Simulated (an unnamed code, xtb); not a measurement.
One start, two levels: H9NSi3 (intended: SMILES N[SiH2][SiH2][SiH3]), every atom displaced at random, sigma 0.30 A.

```xyz
13

N     -0.5099     2.5728    -1.4355
Si    -0.6779     0.1825    -0.7925
Si     0.8085     0.2563     0.2406
Si     0.5538    -2.4639     1.3638
H     -1.2315     2.3274    -2.3996
H     -1.1491     3.1189    -0.3882
H     -1.9742     0.3655    -0.2094
H     -0.9714    -0.7522    -2.3645
H      2.2627     0.0015     0.1514
H      0.7226     0.8305     1.2840
H      1.8929    -2.4545     2.4423
H     -0.4777    -1.6794     2.0992
H      0.7509    -2.3054     0.0085
```
Charge 0, spin multiplicity 1.

With GFN2-xTB in xtb 6.7.1 the first stationary point (not proven a minimum (small imaginary modes left: 10i cm⁻¹)) lies 14.66 eV below the start; the intended bonds are there; point group C1.

Task: What does PBE0/def2-TZVP, restricted as run in the unnamed code give from the same start?

Result: The same connectivity: the first stationary point (minimum) lies 12.02 eV below the start; the intended bonds are there; point group C1.
Distances (Å): N1–Si2 1.724, N1–H5 1.008, N1–H6 1.007, Si2–Si3 2.343, Si2–H7 1.497, Si2–H8 1.488, Si3–Si4 2.342, Si3–H9 1.490, Si3–H10 1.493, Si4–H11 1.488, Si4–H12 1.488, Si4–H13 1.488; angles (°): Si2–N1–H5 119.5, Si2–N1–H6 119.7, H5–N1–H6 110.7, N1–Si2–Si3 109.7, N1–Si2–H7 115.5, N1–Si2–H8 107.4, Si3–Si2–H7 107.5, Si3–Si2–H8 110.2, H7–Si2–H8 106.4, Si2–Si3–Si4 111.3, Si2–Si3–H9 110.6, Si2–Si3–H10 109.4, Si4–Si3–H9 109.4, Si4–Si3–H10 108.5 (the first ones only).  Bonds are judged by distance (1.2 times the sum of covalent radii, 1.32 for bridging hydrogen, 1.5 where pieces are held stiffly; atoms across a flat four-ring of two O, N, S or halogen bridges, and doubly bridged s-block atoms, are not joined).
